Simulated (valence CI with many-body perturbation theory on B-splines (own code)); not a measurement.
**Which ion has this spectrum?**

A relativistic CI+MBPT calculation for an atom or ion with 81 electrons gives these levels (cm⁻¹):

```
   J  Parity      E     g
 9/2     odd    0.0  0.81
 3/2     odd  25447  0.79
 5/2     odd  41851  0.79
11/2     odd  53761  0.98
 9/2     odd  68298  1.00
 7/2    even  73723  0.70
 5/2     odd  76801  0.99
13/2     odd  76857  1.02
 3/2     odd  77301  1.30
 7/2     odd  79167  0.99
 9/2    even  83009  0.98
 7/2     odd  89451  1.07
 3/2    even  89813  0.51
15/2     odd  90158  1.04
```

The energies are calculated, and their last digits are not significant.

Which is it?
A. Cn31+
B. Bh26+
C. Ds29+
D. Nh32+

C. Ds29+, ground level (5f5/2^3) J=9/2.

The calculation behind this took 95 s of wall time on one thread of Intel Xeon at 2.3 GHz. The host was shared, so the time is rough.
